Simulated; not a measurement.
Calculated with an electronic-structure code (gas phase, PBE0-D4/def2-TZVP geometries, no zero-point term in ΔE). CCSD(T)/CBS is the MP2 limit (def2-TZVPP, def2-QZVPP) plus CCSD(T) − MP2 in def2-TZVPP, frozen cores. This one scheme is used for every species. DFT in def2-TZVPP. B3LYP here is the variant with VWN-RPA as its local correlation; programs differ in this. For Ge outer-core shells are correlated without core-valence functions, which leaves a few kJ/mol of doubt a bond. Scalar relativity is left out up to krypton. One conformer a species, not always the lowest.

`[F][GeH2][CH2][SiH3]` + NH₃ → `[NH2][GeH2][F]` + `C[SiH3]`  (ligand exchange at a Ge–C bond)

```csv
level,ΔE (kcal/mol),difference from CCSD(T)/CBS
B3LYP-D4,-6.2,-1.3
ωB97X-V,-6.3,-1.4
ωB97M-V,-5.9,-1.0
B2PLYP,-7.1,-2.2
B3LYP,-7.7,-2.8
MP2/def2-TZVPP,-5.5,-0.6
CCSD(T)/def2-TZVPP,-5.5,-0.6
MP2/def2-QZVPP,-5.2,-0.3
SCS-MP2/def2-QZVPP,-6.0,-1.1
MP2/CBS(def2),-4.9,0.0
CCSD(T)/CBS,-4.9,0
```

Largest T1 diagnostic among the species: 0.011.

The D4 term adds +1.5 kcal/mol with B3LYP and +0.9 kcal/mol with PBE0; it sums over pairs of atoms, weighted by their polarisabilities, and B3LYP, whose exchange is more repulsive, gets the larger term. In def2-TZVPP, CCSD(T) changes the Hartree–Fock value by +3.3 kcal/mol (the triples alone add +0.3 kcal/mol) and MP2 changes it by +3.3 kcal/mol.

CCSD(T)/CBS has its own doubt, a few kJ/mol and more with outer-core shells, so smaller differences from it don't rank the levels.

Wall-clock times of runs on species here (4 to 11 atoms): PBE0-D4/def2-TZVPP single point (4 runs), 0.46 to 2.4 s each; PBE0-D4/def2-TZVP vibrational analysis (3 runs), 7.5 to 51 s each. They ran on 2 to 4 threads of various AMD EPYC, Arm Neoverse and Intel Xeon processors. The hosts were shared, and the program was a development build.
